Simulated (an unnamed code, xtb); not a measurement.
One start relaxed at several levels (xtb for GFN2-xTB, else the unnamed code in def2-TZVP; correlated levels with the program's default frozen cores; the unnamed code runs restricted): SiH2(Me)2 (intended: SMILES C[SiH2]C), positions of Si1 and C3 exchanged.

```xyz
11

Si     0.3193    -0.8218     1.3190
C     -0.6614     1.1543    -0.8630
C      0.3969    -0.3853    -0.5278
H      1.7903    -0.1175    -0.9115
H     -0.1126    -1.5137    -1.3209
H     -1.7011     0.9901    -0.5930
H     -0.6362     1.4241    -1.9147
H     -0.3083     2.0122    -0.2969
H      0.9089    -1.7077     1.5348
H     -0.6999    -1.0209     1.6386
H      0.7042    -0.0139     1.9354
```
Charge 0, spin multiplicity 1.

MP2 started from a geometry pre-relaxed with PBE0/def2-TZVP. Bonds are judged by distance (1.2 times the sum of covalent radii, 1.32 for bridging hydrogen, 1.5 where pieces are held stiffly; atoms across a flat four-ring of two O, N, S or halogen bridges, and doubly bridged s-block atoms, are not joined).

```tsv
level	first stationary point	lowering from it (kcal/mol)	final structure	point group	C–C bonds (Å)	C–Si bonds (Å)	C–H bonds (Å)	lowest mode (cm⁻¹)	rough cost (core-s, shared machine)
GFN2-xTB	minimum	0.0	CC[SiH3]	Cs	1.525	1.902	1.088 to 1.092	119	-
PBE-D3(BJ)	minimum	0.0	CC[SiH3]	Cs	1.535	1.888	1.100 to 1.102	138	200
PBE0-D3(BJ)	minimum	0.0	CC[SiH3]	Cs	1.526	1.876	1.093 to 1.095	142	200
MP2	minimum	0.0	CC[SiH3]	Cs	___	___	___	___	500 (from a pre-relaxed start)
```

Problem. Estimate the withheld MP2 entries.

Solution. 
- MP2, C–C bonds (Å): 1.532
- MP2, C–Si bonds (Å): 1.878
- MP2, C–H bonds (Å): 1.091 to 1.094
- MP2, lowest mode (cm⁻¹): 149

GFN2-xTB: The intended structure (SMILES C[SiH2]C) lies 3.34 kcal/mol higher at this level.
PBE-D3(BJ): Another start of this set ends 12.4 kcal/mol lower at this level (the intended structure, SMILES C[SiH2]C; C2v).
PBE0-D3(BJ): Another start of this set ends 12.5 kcal/mol lower at this level (the intended structure, SMILES C[SiH2]C; C2v).
MP2: Another start of this set ends 12.6 kcal/mol lower at this level (the intended structure, SMILES C[SiH2]C; C2v).
